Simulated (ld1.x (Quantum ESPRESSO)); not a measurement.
# Pseudopotential generation for Mo (Z = 42): TM, PBE, fully relativistic.

ld1.x (Quantum ESPRESSO) 7.5 was run on this input:

```
&input
   title='Mo', zed=42., rel=2, dft='PBE', iswitch=3,
   config='[Kr] 4d5 5s1 5p0', rel_dist='average',
   nld=5, rlderiv=2.55, eminld=-7.0, emaxld=5.0, deld=0.02
 /
 &inputp
   pseudotype=2, tm=.true., lloc=1,
   nlcc=.true., rcore=1.10,
   file_pseudopw='Mo.UPF', file_wfcaegen='ae.wfc', file_wfcncgen='nc.wfc', file_beta='beta', file_chi='chi'
 /
3
4S  1  0   2.00   0.00  1.50  1.50  0.0
4D  3  2   5.00   0.00  2.35  2.35  0.0
4P  2  1   6.00   0.00  1.50  1.50  0.0
 &test
   configts(1)='4s2 4p6 4d5 5s1 5p0'
 /
```

Command:

```bash
ld1.x < Mo.in > Mo.out
```

Resulting log (shortened: banner, matrices, multipoles, cross overlaps and the repeated all-electron block are left out):

```
Program LD1 v.7.5
     --------------------------- All-electron run ----------------------------

     Mo
     dirac relativistic calculation

     atomic number is 42.00
     dft =PBE   lsd =0 sic =0 latt =0  beta=0.20 tr2=1.0E-14
     Exchange-correlation= PBE
                           (   1   4   3   4   0   0   0)
     mesh =1229 r(mesh) = 100.71859 a.u. xmin = -7.00 dx = 0.01250
     1 Ry =  13.60569312 eV, c = 137.03599908

     n l j   nl                  e(Ry)          e(Ha)          e(eV)
     Spin orbit split results
     1 0 0.5 1S 1( 2.00)     -1456.2397      -728.1198    -19813.1502
     2 0 0.5 2S 1( 2.00)      -205.6283      -102.8141     -2797.7155
     2 1 0.5 2P 1( 2.00)      -189.1615       -94.5807     -2573.6732
     2 1 1.5 2P 1( 4.00)      -181.3293       -90.6647     -2467.1114
     3 0 0.5 3S 1( 2.00)       -35.0029       -17.5014      -476.2382
     3 1 0.5 3P 1( 2.00)       -28.7376       -14.3688      -390.9953
     3 1 1.5 3P 1( 4.00)       -27.4482       -13.7241      -373.4513
     4 0 0.5 4S 1( 2.00)        -4.7271        -2.3635       -64.3149
     4 1 0.5 4P 1( 2.00)        -2.9522        -1.4761       -40.1669
     4 1 1.5 4P 1( 4.00)        -2.7698        -1.3849       -37.6848
     3 2 1.5 3D 1( 4.00)       -16.3761        -8.1881      -222.8087
     3 2 2.5 3D 1( 6.00)       -16.1320        -8.0660      -219.4873
     4 2 1.5 4D 1( 2.00)        -0.2850        -0.1425        -3.8770
     4 2 2.5 4D 1( 3.00)        -0.2700        -0.1350        -3.6732
     5 0 0.5 5S 1( 1.00)        -0.3003        -0.1502        -4.0863
     5 1 0.5 5P 1( 0.00)        -0.0814        -0.0407        -1.1075
     5 1 1.5 5P 1( 0.00)        -0.0746        -0.0373        -1.0150
     Averaged results
     1 0     1S 1( 2.00)     -1456.2397      -728.1198    -19813.1502
     2 0     2S 1( 2.00)      -205.6283      -102.8141     -2797.7155
     2 1     2P 1( 6.00)      -183.9401       -91.9700     -2502.6320
     3 0     3S 1( 2.00)       -35.0029       -17.5014      -476.2382
     3 1     3P 1( 6.00)       -27.8780       -13.9390      -379.2993
     4 0     4S 1( 2.00)        -4.7271        -2.3635       -64.3149
     4 1     4P 1( 6.00)        -2.8306        -1.4153       -38.5122
     3 2     3D 1(10.00)       -16.2297        -8.1148      -220.8158
     4 2     4D 1( 5.00)        -0.2760        -0.1380        -3.7547
     5 0     5S 1( 1.00)        -0.3003        -0.1502        -4.0863
     5 1     5P 1( 0.00)        -0.0769        -0.0384        -1.0458

     final scf error:  4.3E-15 reached in  30 iterations

     Etot =   -8098.409932 Ry,   -4049.204966 Ha, -110184.480323 eV

     Ekin =    8397.507005 Ry,    4198.753503 Ha,  114253.903309 eV
     Encl =  -19566.908663 Ry,   -9783.454331 Ha, -266221.354630 eV
     Eh   =    3318.372339 Ry,    1659.186170 Ha,   45148.755713 eV
     Exc  =    -247.380614 Ry,    -123.690307 Ha,   -3365.784715 eV

     normalization and overlap integrals

     s(1S/1S) =  1.000000  <r> =   0.0352  <r2> =    0.0017  r(max) =   0.0229
     s(2S/2S) =  1.000000  <r> =   0.1534  <r2> =    0.0278  r(max) =   0.1303
     s(2P/2P) =  1.000000  <r> =   0.1308  <r2> =    0.0210  r(max) =   0.1015
     s(2P/2P) =  1.000000  <r> =   0.1353  <r2> =    0.0224  r(max) =   0.1054
     s(3S/3S) =  1.000000  <r> =   0.4287  <r2> =    0.2106  r(max) =   0.3819
     s(3P/3P) =  1.000000  <r> =   0.4233  <r2> =    0.2088  r(max) =   0.3724
     s(3P/3P) =  1.000000  <r> =   0.4339  <r2> =    0.2191  r(max) =   0.3819
     s(4S/4S) =  1.000000  <r> =   1.1077  <r2> =    1.3919  r(max) =   0.9874
     s(4P/4P) =  1.000000  <r> =   1.2168  <r2> =    1.7004  r(max) =   1.0511
     s(4P/4P) =  1.000000  <r> =   1.2482  <r2> =    1.7898  r(max) =   1.0777
     s(3D/3D) =  1.000000  <r> =   0.4132  <r2> =    0.2055  r(max) =   0.3206
     s(3D/3D) =  1.000000  <r> =   0.4167  <r2> =    0.2088  r(max) =   0.3246
     s(4D/4D) =  1.000000  <r> =   1.9809  <r2> =    4.9729  r(max) =   1.3838
     s(4D/4D) =  1.000000  <r> =   2.0130  <r2> =    5.1492  r(max) =   1.3838
     s(5S/5S) =  1.000000  <r> =   3.5958  <r2> =   14.9240  r(max) =   2.9295
     s(5P/5P) =  1.000000  <r> =   5.2678  <r2> =   32.9406  r(max) =   4.0041
     s(5P/5P) =  1.000000  <r> =   5.4458  <r2> =   35.2030  r(max) =   4.1572

     ------------------------ End of All-electron run ------------------------

     --------------------- Generating NC pseudopotential ---------------------

      Generating local pot.: lloc=1, j= 0.50, matching radius rcloc =   1.5000

      Generating local pot.: lloc=1, j= 1.50, matching radius rcloc =   1.5000

      Computing core charge for nlcc:

       r > 1.10 : true rho core
       r < 1.10 : rho core = a sin(br)/r    a=   1.43  b=   2.57

      Integrated core pseudo-charge :   1.67

     Fully relativistic calculation: |psi|^2

     Wfc 4S LC norm =  0.99971180 SC norm =  0.00028816 missing  0.00000004

     Wfc 4D LC norm =  0.99989390 SC norm =  0.00010608 missing  0.00000002

     Wfc 4D LC norm =  0.99989659 SC norm =  0.00009982 missing  0.00000359

      Wfc   4S  rcut= 1.510  Using Troullier-Martins method

      Wfc   4D  rcut= 2.369  Using Troullier-Martins method

      Wfc   4D  rcut= 2.369  Using Troullier-Martins method

     ------------------- End of pseudopotential generation -------------------

     Computing logarithmic derivative in   2.53730
     Computing logarithmic derivative in   2.53730
     Computing the partial wave expansion
     R is outside the sphere for l=    0 j= 0.50
       no projector for channel:   1
       no projector for channel:   1
     R is outside the sphere for l=    2 j= 1.50
     R is outside the sphere for l=    2 j= 2.50

     ---------------------- Testing the pseudopotential ----------------------

     Mo
     dirac relativistic calculation

     atomic number is 42.00   valence charge is 14.00
     dft =PBE   lsd =0 sic =0 latt =0  beta=0.20 tr2=1.0E-14
     mesh =1229 r(mesh) = 100.71859 xmin = -7.00 dx = 0.01250

     n l  j  nl             e AE (Ry)       e PS (Ry)    De AE-PS (Ry)
     1 0 0.5 4S   1( 2.00)       -4.72706       -4.72707        0.00001
     2 1 0.5 4P   1( 2.00)       -2.95221       -2.82894       -0.12327  !
     2 1 1.5 4P   1( 4.00)       -2.76979       -2.82894        0.05916  !
     3 2 1.5 4D   1( 2.00)       -0.28496       -0.28495       -0.00000
     3 2 2.5 4D   1( 3.00)       -0.26997       -0.26997        0.00000
     2 0 0.5 5S   1( 1.00)       -0.30033       -0.31219        0.01186  !
     3 1 0.5 5P   1( 0.00)       -0.08140       -0.07822       -0.00318
     3 1 1.5 5P   1( 0.00)       -0.07460       -0.07822        0.00362

     eps = 8.5E-15  iter = 19

     Etot =   -8098.409932 Ry,   -4049.204966 Ha, -110184.480323 eV
     Etotps =  -137.079055 Ry,     -68.539528 Ha,   -1865.055561 eV

     Ekin =      43.726230 Ry,      21.863115 Ha,     594.925661 eV
     Encl =    -276.606375 Ry,    -138.303188 Ha,   -3763.421459 eV
     Ehrt =     112.211984 Ry,      56.105992 Ha,    1526.721818 eV
     Ecxc =     -17.080534 Ry,      -8.540267 Ha,    -232.392502 eV
     (Ecc =      -0.867179 Ry,      -0.433589 Ha,     -11.798570 eV)
     Epseu=       0.669640 Ry,       0.334820 Ha,       9.110922 eV

     ---------------------- End of pseudopotential test ----------------------
```

A Bessel basis up to 400 Ry misses an occupied level by 1.68 Ry, so cutoffs and ghosts were not judged. The potential misses its own reference levels by up to 1.7 eV, so it is not fit for use. ld1.x takes every shell without a wave as core, so the model core holds the 5s electrons as well and exchange and correlation see them twice. This cancels in the reference configuration, but the file is broken for other ones, and its errors say nothing about a proper core correction.

Generation and configuration tests took about 1.6 s on one core of a shared server CPU.

Transferability test of the new file with ld1.x, input:

```
&input
   title='Mo', zed=42., rel=2, dft='PBE', iswitch=2,
   config='[Kr] 4d5 5s1 5p0', rel_dist='average'
 /
 &test
   file_pseudo='Mo.UPF', nconf=8,
   configts(1)='4s2 4p6 4d5 5s1 5p0',
   configts(2)='4s2 4p6 4d5 5s0 5p0',
   configts(3)='4s2 4p6 4d4 5s0 5p0',
   configts(4)='4s2 4p6 4d3 5s0 5p0',
   configts(5)='4s2 4p6 4d4 5s1 5p0',
   configts(6)='4s2 4p6 4d5 5s0 5p1',
   configts(7)='4s2 4p6 4d5 5s0.5 5p0',
   configts(8)='4s2 4p6 4d6 5s0 5p0'
 /
```

```bash
ld1.x < Mo.test.in > Mo.test.out
```

Pseudopotential blocks of its output, shortened (energy terms left out):

```
     ---------------------- Testing the pseudopotential ----------------------

     n l  j  nl             e AE (Ry)       e PS (Ry)    De AE-PS (Ry)
     1 0 0.5 4S   1( 2.00)       -4.72706       -4.72707        0.00001
     2 1 0.5 4P   1( 2.00)       -2.95221       -2.82894       -0.12327  !
     2 1 1.5 4P   1( 4.00)       -2.76979       -2.82894        0.05916  !
     3 2 1.5 4D   1( 2.00)       -0.28496       -0.28495       -0.00000
     3 2 2.5 4D   1( 3.00)       -0.26997       -0.26997        0.00000
     2 0 0.5 5S   1( 1.00)       -0.30033       -0.31219        0.01186  !
     3 1 0.5 5P   1( 0.00)       -0.08140       -0.07822       -0.00318
     3 1 1.5 5P   1( 0.00)       -0.07460       -0.07822        0.00362

     eps = 7.4E-15  iter = 19

     Etot =   -8098.409932 Ry,   -4049.204966 Ha, -110184.480323 eV
     Etotps =  -137.079055 Ry,     -68.539528 Ha,   -1865.055558 eV

     ---------------------- End of pseudopotential test ----------------------

          ---------------------- Testing the pseudopotential ----------------------

     n l  j  nl             e AE (Ry)       e PS (Ry)    De AE-PS (Ry)
     1 0 0.5 4S   1( 2.00)       -5.22436       -5.24358        0.01921  !
     2 1 0.5 4P   1( 2.00)       -3.45177       -3.34651       -0.10526  !
     2 1 1.5 4P   1( 4.00)       -3.26994       -3.34651        0.07657  !
     3 2 1.5 4D   1( 2.00)       -0.77494       -0.79082        0.01587  !
     3 2 2.5 4D   1( 3.00)       -0.75912       -0.77498        0.01585  !
     2 0 0.5 5S   1( 0.00)       -0.72230       -0.75510        0.03280  !
     3 1 0.5 5P   1( 0.00)       -0.44298       -0.45574        0.01276  !
     3 1 1.5 5P   1( 0.00)       -0.43016       -0.45574        0.02558  !

     eps = 5.6E-15  iter = 22

     Etot =   -8097.903455 Ry,   -4048.951727 Ha, -110177.589348 eV
     Etotps =  -136.550445 Ry,     -68.275222 Ha,   -1857.863447 eV
     dEtot_ae =       0.506477 Ry
     dEtot_ps =       0.528610 Ry,   Delta E=      -0.022133 Ry

     ---------------------- End of pseudopotential test ----------------------

          ---------------------- Testing the pseudopotential ----------------------

     n l  j  nl             e AE (Ry)       e PS (Ry)    De AE-PS (Ry)
     1 0 0.5 4S   1( 2.00)       -6.07965       -6.10025        0.02060  !
     2 1 0.5 4P   1( 2.00)       -4.29607       -4.19102       -0.10506  !
     2 1 1.5 4P   1( 4.00)       -4.11110       -4.19102        0.07992  !
     3 2 1.5 4D   1( 1.60)       -1.54162       -1.56103        0.01941  !
     3 2 2.5 4D   1( 2.40)       -1.52321       -1.54267        0.01945  !
     2 0 0.5 5S   1( 0.00)       -1.30097       -1.34929        0.04833  !
     3 1 0.5 5P   1( 0.00)       -0.94682       -0.96708        0.02026  !
     3 1 1.5 5P   1( 0.00)       -0.92591       -0.96708        0.04117  !

     eps = 8.0E-15  iter = 26

     Etot =   -8096.767126 Ry,   -4048.383563 Ha, -110162.128809 eV
     Etotps =  -135.396071 Ry,     -67.698035 Ha,   -1842.157388 eV
     dEtot_ae =       1.642806 Ry
     dEtot_ps =       1.682984 Ry,   Delta E=      -0.040178 Ry

     ---------------------- End of pseudopotential test ----------------------

          ---------------------- Testing the pseudopotential ----------------------

     n l  j  nl             e AE (Ry)       e PS (Ry)    De AE-PS (Ry)
     1 0 0.5 4S   1( 2.00)       -7.07512       -7.09245        0.01734  !
     2 1 0.5 4P   1( 2.00)       -5.27444       -5.16439       -0.11005  !
     2 1 1.5 4P   1( 4.00)       -5.08459       -5.16439        0.07979  !
     3 2 1.5 4D   1( 1.20)       -2.43082       -2.44923        0.01841  !
     3 2 2.5 4D   1( 1.80)       -2.40972       -2.42831        0.01859  !
     2 0 0.5 5S   1( 0.00)       -1.96196       -2.02624        0.06428  !
     3 1 0.5 5P   1( 0.00)       -1.53897       -1.56579        0.02681  !
     3 1 1.5 5P   1( 0.00)       -1.50967       -1.56579        0.05612  !

     eps = 2.1E-15  iter = 18

     Etot =   -8094.801692 Ry,   -4047.400846 Ha, -110135.387711 eV
     Etotps =  -133.411267 Ry,     -66.705634 Ha,   -1815.152759 eV
     dEtot_ae =       3.608240 Ry
     dEtot_ps =       3.667788 Ry,   Delta E=      -0.059548 Ry

     ---------------------- End of pseudopotential test ----------------------

          ---------------------- Testing the pseudopotential ----------------------

     n l  j  nl             e AE (Ry)       e PS (Ry)    De AE-PS (Ry)
     1 0 0.5 4S   1( 2.00)       -5.46412       -5.46580        0.00168
     2 1 0.5 4P   1( 2.00)       -3.68108       -3.55897       -0.12211  !
     2 1 1.5 4P   1( 4.00)       -3.49630       -3.55897        0.06266  !
     3 2 1.5 4D   1( 1.60)       -0.94872       -0.95301        0.00428
     3 2 2.5 4D   1( 2.40)       -0.93126       -0.93563        0.00437
     2 0 0.5 5S   1( 1.00)       -0.80646       -0.83316        0.02671  !
     3 1 0.5 5P   1( 0.00)       -0.50319       -0.50622        0.00303
     3 1 1.5 5P   1( 0.00)       -0.48821       -0.50622        0.01801  !

     eps = 2.4E-15  iter = 19

     Etot =   -8097.817282 Ry,   -4048.908641 Ha, -110176.416909 eV
     Etotps =  -136.483780 Ry,     -68.241890 Ha,   -1856.956421 eV
     dEtot_ae =       0.592650 Ry
     dEtot_ps =       0.595276 Ry,   Delta E=      -0.002626 Ry

     ---------------------- End of pseudopotential test ----------------------

          ---------------------- Testing the pseudopotential ----------------------

     n l  j  nl             e AE (Ry)       e PS (Ry)    De AE-PS (Ry)
     1 0 0.5 4S   1( 2.00)       -4.82713       -4.83160        0.00447
     2 1 0.5 4P   1( 2.00)       -3.05314       -2.93353       -0.11961  !
     2 1 1.5 4P   1( 4.00)       -2.87094       -2.93353        0.06259  !
     3 2 1.5 4D   1( 2.00)       -0.37901       -0.38118        0.00217
     3 2 2.5 4D   1( 3.00)       -0.36360       -0.36573        0.00214
     2 0 0.5 5S   1( 0.00)       -0.36621       -0.38056        0.01435  !
     3 1 0.5 5P   1( 0.33)       -0.13356       -0.12843       -0.00512  !
     3 1 1.5 5P   1( 0.67)       -0.12564       -0.12843        0.00280

     eps = 3.4E-15  iter = 19

     Etot =   -8098.179293 Ry,   -4049.089646 Ha, -110181.342312 eV
     Etotps =  -136.835880 Ry,     -68.417940 Ha,   -1861.746991 eV
     dEtot_ae =       0.230640 Ry
     dEtot_ps =       0.243175 Ry,   Delta E=      -0.012536 Ry

     ---------------------- End of pseudopotential test ----------------------

          ---------------------- Testing the pseudopotential ----------------------

     n l  j  nl             e AE (Ry)       e PS (Ry)    De AE-PS (Ry)
     1 0 0.5 4S   1( 2.00)       -4.96344       -4.97290        0.00946  !
     2 1 0.5 4P   1( 2.00)       -3.18985       -3.07550       -0.11434  !
     2 1 1.5 4P   1( 4.00)       -3.00775       -3.07550        0.06775  !
     3 2 1.5 4D   1( 2.00)       -0.51933       -0.52713        0.00780  !
     3 2 2.5 4D   1( 3.00)       -0.50396       -0.51175        0.00779  !
     2 0 0.5 5S   1( 0.50)       -0.50407       -0.52611        0.02203  !
     3 1 0.5 5P   1( 0.00)       -0.25353       -0.25745        0.00393
     3 1 1.5 5P   1( 0.00)       -0.24367       -0.25745        0.01379  !

     eps = 4.3E-15  iter = 21

     Etot =   -8098.209490 Ry,   -4049.104745 Ha, -110181.753161 eV
     Etotps =  -136.870183 Ry,     -68.435092 Ha,   -1862.213709 eV
     dEtot_ae =       0.200443 Ry
     dEtot_ps =       0.208872 Ry,   Delta E=      -0.008429 Ry

     ---------------------- End of pseudopotential test ----------------------

          ---------------------- Testing the pseudopotential ----------------------

     n l  j  nl             e AE (Ry)       e PS (Ry)    De AE-PS (Ry)
     1 0 0.5 4S   1( 2.00)       -4.56992       -4.58048        0.01056  !
     2 1 0.5 4P   1( 2.00)       -2.80147       -2.68826       -0.11322  !
     2 1 1.5 4P   1( 4.00)       -2.62085       -2.68826        0.06741  !
     3 2 1.5 4D   1( 2.40)       -0.17791       -0.18445        0.00655  !
     3 2 2.5 4D   1( 3.60)       -0.16451       -0.17099        0.00648  !
     2 0 0.5 5S   1( 0.00)       -0.25384       -0.26946        0.01562  !
     3 1 0.5 5P   1( 0.00)       -0.05909       -0.06019        0.00109
     3 1 1.5 5P   1( 0.00)       -0.05401       -0.06019        0.00618  !

     eps = 2.0E-15  iter = 18

     Etot =   -8098.353918 Ry,   -4049.176959 Ha, -110183.718211 eV
     Etotps =  -137.012706 Ry,     -68.506353 Ha,   -1864.152837 eV
     dEtot_ae =       0.056014 Ry
     dEtot_ps =       0.066349 Ry,   Delta E=      -0.010334 Ry

     ---------------------- End of pseudopotential test ----------------------
```
